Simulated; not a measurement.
Problem. Coherent X-ray form factor from a spherical all-electron density. Calculated with a radial shooting solver on a logarithmic mesh with Libxc functionals: scalar-relativistic Kohn-Sham, r2SCAN, spin-unpolarised, spherical densities, finite nucleus; meta-GGA in the generalised Kohn-Sham scheme; Fermi nuclear charge, rms radius of each element as measured or else 0.836 A^(1/3) + 0.57 fm.

sin(theta)/lambda (1/angstrom),f0 (electrons)
0.05,96.128
0.1,93.652
0.15,89.938
0.2,85.461
0.25,80.682
0.3,75.952
0.4,67.405
0.5,60.382
0.6,54.641
0.8,45.756
1,39.162
1.25,32.905
1.5,27.888
2,20.251

The species is in the configuration that NIST lists as its ground one. Which atom or ion scatters so?

Solution. The fermium ion Fm3+, [Rn] 5f11. Extrapolating in s^2 from the first two rows gives f0(0) = 97.0, near the electron count 97; among species with that count, the fall with angle is slower the higher Z, and the table is that of Z = 100; from so few rows the species is fixed only to a neighbour or two.

Run time: the run behind this took 0.18 s on one thread (processor not recorded).
